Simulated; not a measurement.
H2AlFSi, SMILES `F[Si][AlH2]` (charge 0, multiplicity 1).

Z-matrix (Å, degrees):
```
Al
H 1 1.5987
H 1 1.5989 2 116.70
Si 1 2.5894 2 121.75 3 -179.91
F 4 1.6285 1 94.59 2 -90.14
```
Charge 0, multiplicity 1.

### Question
Give the natural occupations of the active orbitals, the CASSCF energy and the corrected energy for frozen-core SC-NEVPT2@CASSCF(2e,2o)/cc-pVTZ // PBE0-D3(BJ)/def2-TZVP run with an electronic-structure code.

### Answer

The natural occupations comes out as 1.91, 0.09. The CASSCF energy comes out as -631.5151 Ha. The corrected energy is -631.9170 Ha.
